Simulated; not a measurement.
Reactions of `NCBBr`.

Gas-phase electronic energies from the program, PBE0-D4/def2-TZVP geometries. CBS: MP2 limit from def2 TZ/QZ plus the TZ coupled-cluster correction, frozen cores. This one scheme is used for every species. DFT in def2-TZVPP. Elements past krypton have def2 core potentials. For Br, Sn outer-core shells are correlated without core-valence functions, which leaves a few kJ/mol of doubt a bond. Scalar relativity is left out up to krypton. One conformer a species, not always the lowest.

| reaction | PBE-D4 (eV) |
| --- | --- |
| `NCBBr` + H₂O → `NCBO` + HBr | -0.65 |
| `NCBBr` + `C[O][Sn][CH3]` → `COBCN` + `[CH3][Sn][Br]` | -1.36 |
| `NCBBr` + `NBF` → `NBCN` + `FBBr` | 0.13 |
| `NCBBr` → `CB(N)Br` | -2.24 |
| `NCBBr` + `C=NC` → `C/N=C\CN` + `BBr` | 0.46 |
| `NCBBr` + H–F → `NCBF` + HBr | -0.51 |
| `NCBBr` + `BC` → `CBCN` + `BBr` | 0.06 |
| `NCBBr` + `CC` → `CCBCN` + HBr | 0.99 |
| `NCBBr` + H–F → `FBBr` + CH₃NH₂ | -1.32 |
| `NCBBr` + CH₃NH₂ → `CNBCN` + HBr | -0.50 |

Question: Give the CCSD(T)/CBS values in the same order. (Best estimate.)

Answer: Computed: -0.59, -1.42, 0.14, -2.28, 0.41, -0.49, 0.05, 1.00, -1.32, -0.48 eV.

Largest T1 diagnostic: 0.017, for `C[O][Sn][CH3]`.

Wall-clock times of runs on species here: PBE0-D4/def2-TZVP vibrational analysis (16 runs), 0.8 s to 3.1 min each. They ran on 2 to 4 threads of various AMD EPYC, Arm Neoverse and Intel Xeon processors (where recorded), plus one NVIDIA H100 GPU for one of the runs. Some shared hosts and GPUs; development build.
